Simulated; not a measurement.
Consider the substitution at a C–B bond: `C=C=C(F)BC` + HCl → `C=C=C(F)Cl` + `BC`.

Gas-phase electronic energies from the program, PBE0-D4/def2-TZVP geometries. CCSD(T)/CBS is the MP2 limit (def2-TZVPP, def2-QZVPP) plus CCSD(T) − MP2 in def2-TZVPP, frozen cores. This one scheme is used for every species. Functionals use def2-TZVPP. One conformer a species, not always the lowest.

```tsv
level	ΔE (kJ/mol)	difference from CCSD(T)/CBS
PBE-D4	112.4	-5.2
r2SCAN-D4	116.3	-1.3
PBE0-D4	115.0	-2.6
ωB97X-V	111.9	-5.7
ωB97M-V	115.7	-1.9
PBE	110.6	-7.0
MP2/def2-TZVPP	115.8	-1.8
HF/def2-QZVPP	116.2	-1.4
MP2/CBS(def2)	116.6	-1.0
CCSD/CBS(def2)	118.3	0.7
CCSD(T)/CBS	117.6	0
```

Largest T1 diagnostic among the species: 0.013.

CCSD(T)/CBS has its own doubt, a few kJ/mol and more with outer-core shells, so smaller differences from it don't rank the levels.

Wall times of runs on species here: CCSD(T)/def2-TZVPP single point (4 runs), 0.25 s to 1.7 min each. They ran on 2 to 4 threads of AMD EPYC 9R45 or Arm Neoverse V1 (where recorded). Some shared hosts; development build.
